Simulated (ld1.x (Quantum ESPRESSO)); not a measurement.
**Transferability test, TM potential for radon (Rn)**

```
Element                 : radon
Generator               : ld1.x (Quantum ESPRESSO) 7.5
Type                    : norm-conserving Troullier–Martins (Kleinman–Bylander form)
Functional              : PW91
Relativity              : fully relativistic
Frozen core             : [Kr] 4d10 4f14 5s2
Valence charge          : 24
Reference configuration : 5p6 5d10 6s2 6p6
Partial waves           : 5p (bound): rc 1.40 bohr; 5d (bound): rc 1.80 bohr; 6s (bound): rc 1.40 bohr
Local potential         : the s channel
Core correction         : none
```

Open shells are filled in proportion to 2j + 1 (rel_dist='average').

Occupied shells without a wave of their own: 6p. They enter only through the test configuration that unscreens the potential.

Energies are relative to the spin-unpolarised reference configuration 5p6 5d10 6s2 6p6; without spin polarisation the order of configurations can differ from experiment. The frozen-core shift is the all-electron ΔE with the core orbitals held at their reference shape minus the fully relaxed ΔE.

```
valence configuration  charge  ΔE all-electron (eV)  error AE − PS (meV)  frozen-core shift (meV)
     5p6 5d10 6s2 6p5      +1                12.065                +3017                      0.0
     5p6 5d10 6s2 6p4      +2                32.785                +7162                     +0.2
     5p6 5d10 6s2 6p3      +3                62.873               +12432                     +0.9
      5p6 5d9 6s2 6p6      +1                52.970                 +125                      +18
     5p5 5d10 6s2 6p6      +1               138.034                 -165                      +62
     5p6 5d10 6s2 6p2      +4               102.899               +18862                     +2.5
```

Q: What are ΔE and the potential's error for 5p6 5d10 6s2 6p5.5?

A: ΔE = 5.002 eV all-electron; the error (AE − PS) is +1366 meV.

Levels in the configuration 5p6 5d10 6s2 6p2:

| level | all-electron (eV) | pseudo (eV) |
| --- | --- | --- |
| 5p j=1/2 | -195.392 | -189.865 |
| 5p j=3/2 | -162.564 | -157.115 |
| 5d j=3/2 | -91.972 | -86.724 |
| 5d j=5/2 | -87.472 | -82.271 |
| 6s j=1/2 | -61.908 | -57.998 |
| 6p j=1/2 | -48.704 | -39.662 |
| 6p j=3/2 | -43.389 | -37.366 |

These tests converged, but a pseudo level misses the all-electron one widely, so the file describes the atom poorly there or has found another state: 5p6 5d10 6s2 6p5: 6p by 5.1 eV; 5p6 5d10 6s2 6p4: 6p by 6.4 eV; 5p6 5d10 6s2 6p3: 6p by 7.7 eV; 5p6 5d9 6s2 6p6: 6p by 5.5 eV; 5p5 5d10 6s2 6p6: 6p by 5.5 eV; 5p6 5d10 6s2 6p5.5: 6p by 4.5 eV; 5p6 5d10 6s2 6p2: 6p by 9.0 eV. ld1.x printed “convergence not achieved” for 7 of the counted tests; their residual had stalled under 1e-8, short of the target of 1e-14. The 6p level has no wave, so the channel is fitted at the deeper level alone: the likely source of the large errors.

The potential misses its own reference levels by up to 3.9 eV, so it is not fit for use.

Timing: the calculation behind this took 12 s of wall time on one thread (processor not recorded).
